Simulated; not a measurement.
Reactions of styrene.

Calculated with an electronic-structure code (gas phase, PBE0-D4/def2-TZVP geometries, no zero-point term in ΔE). CCSD(T)/CBS is the MP2 limit (def2-TZVPP, def2-QZVPP) plus CCSD(T) − MP2 in def2-TZVPP, frozen cores. This one scheme is used for every species. Functionals use def2-TZVPP. Each species was taken in one conformer, which may not be the lowest.

```
                                                reaction  ωB97X-V (eV)  MP2/CBS(def2) (eV)  r2SCAN-D4 (eV)
                       styrene + H₂ → benzene + ethylene         -0.36               -0.22           -0.25
styrene + `Sc1ccccc1` → `c1ccc(Sc2ccccc2)cc1` + ethylene          0.21                0.12            0.24
                  styrene + `BNC` → `BN(C)C=C` + benzene          0.13                0.17            0.15
              styrene + `OB(O)O` → `C=COB(O)O` + benzene          0.46                0.67            0.52
```

Question: Give the CCSD(T)/CBS values in the same order. (An estimate is asked.)

Answer: the program gave: -0.33, 0.18, 0.15, 0.57 eV.

Largest T1 diagnostic: 0.013, for `BN(C)C=C`.

Wall-clock times of runs on species here: PBE0-D4/def2-TZVP vibrational analysis (7 runs), 0.15 s to 2.8 min each. They ran on 2 to 4 threads of various AMD EPYC, Arm Neoverse and Intel Xeon processors (where recorded), plus one NVIDIA H100 GPU for 2 of the runs. Some shared hosts and GPUs; development build.
